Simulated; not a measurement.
Values are calculated unless marked as measured or tabulated.
All-electron atom: the nobelium ion No4+ in [Rn] 5f12.

Level of theory: scalar-relativistic Kohn-Sham, PBE, spin-polarised, spherical densities, point nucleus; open shells are filled with parallel spins first (spin-orbit coupling, left out, can overturn this in heavy ions) (a radial shooting solver on a logarithmic mesh with Libxc functionals).

Energy parts (hartree):
| part | energy |
|---|---|
| total | -36589.0698 |
| kinetic | 45543.8390 |
| electron-nucleus | -94791.8124 |
| Hartree | 13229.3631 |
| exchange-correlation | -570.4595 |

Orbitals (lengths in bohr, moments of r in powers of bohr):
1s down: occ. 1; eigenvalue (hartree) -5531.714; <r> 0.01157
1s up: occ. 1; eigenvalue (hartree) -5531.714; <r> 0.01157
2s up: occ. 1; eigenvalue (hartree) -1079.168; <r> 0.04856
2s down: occ. 1; eigenvalue (hartree) -1079.167; <r> 0.04856
2p up: occ. 3; eigenvalue (hartree) -856.4063; <r> 0.04692
2p down: occ. 3; eigenvalue (hartree) -856.4058; <r> 0.04692
3s up: occ. 1; eigenvalue (hartree) -282.3564; <r> 0.1258
3s down: occ. 1; eigenvalue (hartree) -282.3442; <r> 0.1258
3p up: occ. 3; eigenvalue (hartree) -222.0309; <r> 0.1329
3p down: occ. 3; eigenvalue (hartree) -222.0176; <r> 0.1329
3d up: occ. 5; eigenvalue (hartree) -178.5366; <r> 0.1216
3d down: occ. 5; eigenvalue (hartree) -178.5261; <r> 0.1216
4s up: occ. 1; eigenvalue (hartree) -77.33392; <r> 0.2698
4s down: occ. 1; eigenvalue (hartree) -77.32614; <r> 0.2698
4p up: occ. 3; eigenvalue (hartree) -57.75512; <r> 0.2959
4p down: occ. 3; eigenvalue (hartree) -57.74881; <r> 0.2959
4d up: occ. 5; eigenvalue (hartree) -41.17778; <r> 0.3056
4d down: occ. 5; eigenvalue (hartree) -41.17063; <r> 0.3056
4f up: occ. 7; eigenvalue (hartree) -24.63400; <r> 0.2945
4f down: occ. 7; eigenvalue (hartree) -24.62238; <r> 0.2945
5s up: occ. 1; eigenvalue (hartree) -19.30405; <r> 0.5445
5s down: occ. 1; eigenvalue (hartree) -19.26890; <r> 0.5442
5p up: occ. 3; eigenvalue (hartree) -12.99689; <r> 0.6205
5p down: occ. 3; eigenvalue (hartree) -12.95253; <r> 0.6201
5d up: occ. 5; eigenvalue (hartree) -7.25597; <r> 0.7131
5d down: occ. 5; eigenvalue (hartree) -7.20612; <r> 0.7128
6s up: occ. 1; eigenvalue (hartree) -4.09336; <r> 1.174
6s down: occ. 1; eigenvalue (hartree) -4.05361; <r> 1.177
6p up: occ. 3; eigenvalue (hartree) -2.56917; <r> 1.460
6p down: occ. 3; eigenvalue (hartree) -2.54204; <r> 1.466
5f up: occ. 7; eigenvalue (hartree) -2.00582; <r> 0.9714
5f down: occ. 5; eigenvalue (hartree) -1.95847; <r> 0.9763
6d up: occ. 0; eigenvalue (hartree) -1.31683; <r> 2.056
6d down: occ. 0; eigenvalue (hartree) -1.30422; <r> 2.071
7s up: occ. 0; eigenvalue (hartree) -1.29768; <r> 2.636
7s down: occ. 0; eigenvalue (hartree) -1.29054; <r> 2.646

The highest occupied level is 5f down at -53.293 eV. For comparison, the ionisation energy in NIST's Atomic Spectra Database is 60 eV (theoretical). In exact Kohn-Sham theory the highest level is minus the ionisation energy, but local and semilocal functionals leave it too shallow, through self-interaction and a potential that decays too fast; potentials with the right tail come closer. Summed over all electrons, <r^2> = 43.63 bohr^2, which gives a Langevin (diamagnetic) susceptibility term of -34.6 x 10^-6 cm^3/mol.

Timing: the run behind this took 0.34 s (wall time) on one thread (processor not recorded).
